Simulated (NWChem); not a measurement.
System: C$_{2}$H$_{5}$BClN; SMILES of its parts BCl.CC#N

The following NWChem deck was run.

```
start job
memory heap 200 mb stack 900 mb global 1100 mb
geometry units angstroms noautosym nocenter noautoz
  B      1.070051     1.004294     0.007176
  H      1.794071     1.055856    -0.970971
  H      1.666999     1.098945     1.064749
  Cl    -0.387081     2.140793    -0.107818
  C     -0.546111    -2.815877    -0.000112
  C      0.035712    -1.492573    -0.003430
  N      0.490611    -0.437226     0.002172
  H     -1.630090    -2.738863    -0.169917
  H     -0.367820    -3.302279     0.969871
  H     -0.100175    -3.425527    -0.799234
end
basis spherical
  * library def2-svp
end
dft
  xc b3lyp
  iterations 150
  mulliken
end
task dft energy
esp
  recalculate
  probe 0.07
  range 0.3
  factor 1.0
  spacing 0.02
end
task esp
```

Parts of the log:

```
             Northwest Computational Chemistry Package (NWChem) 7.3.0
             --------------------------------------------------------

                             Geometry "geometry" -> ""
                             -------------------------

 Output coordinates in angstroms (scale by  1.889725989 to convert to a.u.)

  No.       Tag          Charge          X              Y              Z
 ---- ---------------- ---------- -------------- -------------- --------------
    1 B                    5.0000     1.07005100     1.00429400     0.00717600
    2 H                    1.0000     1.79407100     1.05585600    -0.97097100
    3 H                    1.0000     1.66699900     1.09894500     1.06474900
    4 Cl                  17.0000    -0.38708100     2.14079300    -0.10781800
    5 C                    6.0000    -0.54611100    -2.81587700    -0.00011200
    6 C                    6.0000     0.03571200    -1.49257300    -0.00343000
    7 N                    7.0000     0.49061100    -0.43722600     0.00217200
    8 H                    1.0000    -1.63009000    -2.73886300    -0.16991700
    9 H                    1.0000    -0.36782000    -3.30227900     0.96987100
   10 H                    1.0000    -0.10017500    -3.42552700    -0.79923400

 Effective nuclear repulsion energy (a.u.)     178.9698785997

                                 NWChem DFT Module
                                 -----------------

 Summary of "ao basis" -> "ao basis" (spherical)
 ------------------------------------------------------------------------------
       Tag                 Description            Shells   Functions and Types
 ---------------- ------------------------------  ------  ---------------------
 B                          def2-svp                 6       14   3s2p1d
 H                          def2-svp                 3        5   2s1p
 Cl                         def2-svp                 8       18   4s3p1d
 C                          def2-svp                 6       14   3s2p1d
 N                          def2-svp                 6       14   3s2p1d

            General Information
            -------------------
          SCF calculation type: DFT
          Wavefunction type:  closed shell.
          No. of atoms     :    10
          No. of electrons :    46
           Alpha electrons :    23
            Beta electrons :    23
          Charge           :     0
          Spin multiplicity:     1
          Use of symmetry is: off; symmetry adaption is: off
          Maximum number of iterations: 150
          AO basis - number of functions:    99
                     number of shells:    47
          Convergence on energy requested:  1.00D-06
          Convergence on density requested:  1.00D-05
          Convergence on gradient requested:  5.00D-04

              XC Information
              --------------
                         B3LYP Method XC Potential
                     Hartree-Fock (Exact) Exchange  0.200
                        Slater Exchange Functional  0.800 local
                    Becke 1988 Exchange Functional  0.720 non-local
              Lee-Yang-Parr Correlation Functional  0.810
                  VWN I RPA Correlation Functional  0.190 local

             Grid Information
             ----------------
          Grid used for XC integration:  medium
          Radial quadrature: Mura-Knowles
          Angular quadrature: Lebedev.
          Tag              B.-S. Rad. Rad. Pts. Rad. Cut. Ang. Pts.
          ---              ---------- --------- --------- ---------
          B                   0.85       49          12.0       434
          H                   0.35       45          12.0       434
          Cl                  1.00       88          13.0       590
          C                   0.70       49          12.0       434
          N                   0.65       49           9.0       434
          Grid pruning is: on
          Number of quadrature shells:   509
          Spatial weights used:  Erf1

[...]

                     NWChem Electrostatic Potential Fit Module
                     -----------------------------------------

 Atom parameters

 Number of atoms is                                   10
 Number of basis functions is                         99

 Grid parameters

 Maximum number of grid points is                  42941
 Number of grid points is                          42940
 Grid range                                     0.300000 nm
 Grid spacing                                   0.020000 nm
 Probe radius                                   0.070000 nm
 Atom radius factor                             1.000000

 Atomic radii

    1    0.100000
    5    0.158000
    6    0.147000
    7    0.140000
   17    0.169000
 FASTESP  F
  using M.O. file = ./job.movecs

    Atom              Coordinates                           Charge

                                                  ESP

    1 B     0.107005    0.100429    0.000718    0.214231
    2 H     0.179407    0.105586   -0.097097   -0.131998
    3 H     0.166700    0.109895    0.106475   -0.132063
    4 Cl   -0.038708    0.214079   -0.010782   -0.310381
    5 C    -0.054611   -0.281588   -0.000011   -0.160088
    6 C     0.003571   -0.149257   -0.000343    0.283928
    7 N     0.049061   -0.043723    0.000217   -0.104573
    8 H    -0.163009   -0.273886   -0.016992    0.120993
    9 H    -0.036782   -0.330228    0.096987    0.110537
   10 H    -0.010018   -0.342553   -0.079923    0.109414
                                            ------------
                                                0.000000

 Dipole moment                                  3.325837

 Quadrupole moment Qxx                          0.500467
                   Qyy                         -2.292112
                   Qzz                          1.791645

 RMS deviation kJ/mol                           0.056232

 RRMS %                                        12.491547
```

Level: B3LYP/def2-SVP. The geometry was optimised at PBE0/def2-SVP.
